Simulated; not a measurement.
Reactions of `C=[CH][GaH][GeH3]`.

Program: an electronic-structure code. Geometries: PBE0-D4/def2-TZVP. ΔE: electronic, gas phase. CCSD(T)/CBS adds triple-zeta CCSD(T) − MP2 to the extrapolated MP2 energy (def2 sets, frozen cores). This one scheme is used for every species, atoms too. Functionals use def2-TZVPP. No spin–orbit coupling; open shells (•) take unrestricted orbitals. Spin–orbit coupling would lower the free atoms: a little for C; clearly for Ga, Ge. Bonds to Ga, Ge are less sure, by a few kJ/mol each and by 10 to 20 or more in all where they break to atoms, as the def2 sets lack core-valence functions. Scalar relativity is left out up to krypton. Each species was taken in one conformer, which may not be the lowest.

```csv
reaction,HF/CBS(def2) (kJ/mol),PBE-D4 (kJ/mol),CCSD/CBS(def2) (kJ/mol),CCSD(T)/CBS(def2) (kJ/mol)
`C=[CH][GaH][GeH3]` + HCl → `[Cl][GaH][GeH3]` + ethylene,-156,-130,-131,-128
`C=[CH][GaH][GeH3]` + HCl → `C=[CH][GaH][Cl]` + GeH₄,-122,-87,-95,-93
`C=[CH][GaH][GeH3]` + H₂O → `[OH][GaH][GeH3]` + ethylene,-82,-69,-66,-65
`C=[CH][GaH][GeH3]` + `S[Si](Cl)(Cl)Cl` → `C=CS[Si](Cl)(Cl)Cl` + `[GaH2][GeH3]`,55,34,53,51
`C=[CH][GaH][GeH3]` → 2 C• + Ga• + Ge• + 7 H•,2614,3540,3486,3532
`C=[CH][GaH][GeH3]` + `N[SiH](O)F` → `O[SiH](F)[NH][GeH3]` + `C=[CH][GaH2]`,17,46,35,36
`C=[CH][GaH][GeH3]` + H–F → `C=[CH][GaH][F]` + GeH₄,-93,-57,-59,-57
```

Largest T1 diagnostic: 0.014, for `[OH][GaH][GeH3]`.

Wall-clock times of runs on species here: PBE0-D4/def2-TZVP vibrational analysis (15 runs), 0.8 s to 4.6 min each. They ran on 2 to 4 threads of various AMD EPYC, Arm Neoverse and Intel Xeon processors (where recorded), plus one NVIDIA H100 GPU for one of the runs. Some shared hosts and GPUs; development build.
